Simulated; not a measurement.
Input for the program:
Input:
```yaml
crystal:
  periodic: [false, false, false]
  atoms:
    - {symbol: Cl, position_ang: [1.99571880, -0.60033297, -0.24516768]}
    - {symbol: C, position_ang: [0.30868715, -0.09285630, -0.03792123]}
    - {symbol: Br, position_ang: [0.12327873, 1.81449144, -0.37288019]}
    - {symbol: Br, position_ang: [-0.29679616, -0.45884699, 1.77425702]}
    - {symbol: Br, position_ang: [-0.84874950, -1.04813593, -1.27579459]}
basis:
  gaussian:
    orbitals: def2-SVPD
hamiltonian:
  xc: pbe0
```

Task: What does this run give for the number of basis functions, total energy?

Result: 
* **number of basis functions**: 170
* **total energy**: -8218.5622 Eh

Task: Roughly what does it cost on one core?

Result: roughly 14 core-seconds.
